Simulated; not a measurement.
The numbers below are computed, except where a source is named.
Species: Fm97+. Configuration: [He] 2s1 (the NIST ground configuration).

Code: a radial shooting solver on a logarithmic mesh with Libxc functionals. Model: scalar-relativistic Kohn-Sham, LDA (Slater exchange, VWN5 correlation), spin-polarised, spherical densities, finite nucleus; open shells are filled with parallel spins first (spin-orbit coupling, left out, can overturn this in heavy ions); Fermi nuclear charge, rms radius 5.89 fm (estimated from 0.836 A^(1/3) + 0.57 fm).

Energy parts (eV):
total: -360428.84
kinetic: 515003.00
electron-nucleus: -879290.12
Hartree: 6118.93
exchange-correlation: -2260.66

Orbitals (lengths in bohr, moments of r in powers of bohr; r(90%) holds 90 % of the orbital's charge):
orbital  occ.  eigenvalue (eV)  r(90%)
1s up       1        -157360.0  0.0224
1s down     1        -157311.0  0.0224
2s up       1        -40389.18  0.0760
2s down     0        -40222.58  0.0760

The highest occupied level is 2s up at -40389 eV. The density falls to 0.001 e/bohr^3 at r = 0.20 bohr. The electron density at the nucleus is 1.224e+07 e/bohr^3 (large components only). For comparison, the ionisation energy in NIST's Atomic Spectra Database is 40482 eV (theoretical). In exact Kohn-Sham theory the highest level is minus the ionisation energy, but local and semilocal functionals leave it too shallow, through self-interaction and a potential that decays too fast; potentials with the right tail come closer. Spin moment in Bohr magnetons: 1. Summed over all electrons, <r^2> = 0.003223 bohr^2, which gives a Langevin (diamagnetic) susceptibility term of -0.00255 x 10^-6 cm^3/mol. The spin density at the nucleus is 991678 e/bohr^3 (1s 1662, 2s 990016).

Timing: the calculation behind this took 0.04 s of wall time on one thread (processor not recorded).
